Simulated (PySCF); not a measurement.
Several molecules and their computed UV-vis stick spectra, shuffled. Level of theory: PySCF 2.14.0, density-fitted response routines, TDDFT CAM-B3LYP/def2-SVPD, vertical, gas phase, core orbitals frozen in the response. Geometries: PBE0-D3(BJ)/def2-SVP; one conformer of each isolated species. Triplets are in the Tamm–Dancoff approximation.

A. `CO[C@@H](F)C(N)=O`
B. `C12C3C4C1C1C2C3C41`
C. `C=CS(=O)(=O)C=C`
D. `C1CSC(C2CC2)S1`
E. `O(CC=C)S(=O)(C)=O`

Lowest singlet levels (six at most, fewer where fewer were computed) with oscillator strengths:

1. 7.29 eV (f 0.340); 7.52 eV (f 0.009); 7.73 eV (f 0.048); 8.04 eV (f 0.001); 8.26 eV (f 0.002); 8.32 eV (f 0.004)
2. 5.78 eV (f 0.007); 6.33 eV (f 0.106); 6.77 eV (f 0.007); 6.89 eV (f 0.011); 6.92 eV (f 0.399); 7.28 eV (f 0.003); T1 4.14 eV
3. 5.13 eV (f 0.001); 5.19 eV (f 0.001); 6.28 eV (f 0.054); 6.33 eV (f 0.011); 6.51 eV (f 0.006); 6.64 eV (f 0.013)
4. 7.26 eV (f 0.000 summed over 3 states); 7.30 eV (f 0.000 summed over 2 states); 7.42 eV (f 0.026 summed over 3 states) [of 10 roots; the last level is left out, as the window may have cut its degenerate partner]; T1 6.96 eV
5. 5.57 eV (f 0.000); 7.39 eV (f 0.098); 7.60 eV (f 0.013); 7.84 eV (f 0.143); 8.20 eV (f 0.041); 8.42 eV (f 0.013)

Question: Match each spectrum to its molecule.

Answer: 1 = E, 2 = C, 3 = D, 4 = B, 5 = A.
- A: S1 at 5.57 eV, HOMO→LUMO (56%), HOMO→LUMO+1 (38%); Löwdin shares by element: HOMO oxygen 66% or more, carbon 19% or more, nitrogen 6%; LUMO carbon 32% or more, oxygen 15% or more, nitrogen 10% (atoms not listed hold the other 43%); HOMO -9.30 and LUMO 1.08 eV.
- B: S1 at 7.26 eV, HOMO-2/HOMO-1/HOMO→LUMO+1/LUMO+2 (≥84%); Löwdin shares by element: HOMO (one of a set within 0.03 eV) carbon 47% or more (atoms not listed hold the other 53%); LUMO hydrogen 26% or more (atoms not listed hold the other 74%); HOMO -8.78 and LUMO 1.55 eV; point group Oh, 5 of its 8 listed states under f = 0.0005.
- C: S1 at 5.78 eV, HOMO→LUMO (54%), HOMO-1→LUMO (40%); Löwdin shares by element: HOMO oxygen 43%, carbon 27% or more (atoms not listed hold the other 30%); LUMO carbon 72% (atoms not listed hold the other 28%); HOMO -9.75 and LUMO -0.64 eV; point group C2.
- D: S1 at 5.13 eV, HOMO→LUMO (59%); Löwdin shares by element: HOMO sulfur 68%, carbon 17% or more; LUMO sulfur 63%, carbon 14% or more (atoms not listed hold the other 23%); HOMO -7.85 and LUMO 0.89 eV.
- E: S1 at 7.29 eV, HOMO→LUMO (75%), HOMO→LUMO+1 (19%); Löwdin shares by element: HOMO carbon 78% or more (atoms not listed hold the other 22%); LUMO carbon 37% or more, sulfur 17%, oxygen 8% or more (atoms not listed hold the other 37%); HOMO -9.28 and LUMO 0.67 eV.
B and E have S1 within 0.03 eV of each other; their strongest listed levels stand at 7.42 eV (f 0.026) and 7.29 eV (f 0.340).

A slash joins orbitals within 0.01 eV of each other, whose weights are summed (≥ marks a lower bound).

Time and hardware: 5 timed runs behind this (TDDFT CAM-B3LYP/def2-SVPD; inputs of 13 to 18 atoms) took 62 s to 3.3 min of wall time each (median 2.6 min), on one thread of various Arm Neoverse and Intel Xeon processors (where recorded). Some hosts were shared with other jobs.
